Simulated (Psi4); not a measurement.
Norbornadiene cation, C₇H₈, charge +1, doublet, geometry from GFN2-xTB (a state made from the parent by changing its charge; the spin is typed, not shown lowest).

The Psi4 input:
```
memory 2 GB

molecule {
1 2
  C     1.17486600   -0.47772752    0.64346424
  C     0.78808183    0.81384632    0.85974479
  C    -0.27270495    1.14091680   -0.16480281
  C    -1.32582170    0.24940099    0.45008430
  C    -0.93903754   -1.04217285    0.23380375
  C     0.36763190   -0.99733600   -0.52286403
  C     0.18725884    0.28323646   -1.35653456
  H     1.88225086   -1.06032231    1.20773834
  H     1.12040016    1.48369710    1.63374723
  H    -0.52038085    2.18306297   -0.32266910
  H    -2.18604264    0.60082512    0.99298053
  H    -1.42419194   -1.94319429    0.56697164
  H     0.70397232   -1.90537355   -1.00729843
  H    -0.57381316    0.18453533   -2.12817486
  H     1.11615896    0.63578433   -1.80066947
}

set basis def2-tzvp
set reference uhf
set freeze_core true

energy('mp2')
print_variables()
```

Question: What number of basis functions does MP2/def2-TZVP run with Psi4 give?

Answer: 265

Question: Give the nuclear repulsion energy at this geometry.

Answer: 291.7053 Eh

It follows from the nuclear charges and positions alone, so neither the method, the basis set nor the electronic state changes it.

Question: Roughly what does it cost on one core?

Answer: roughly 29 core-seconds.
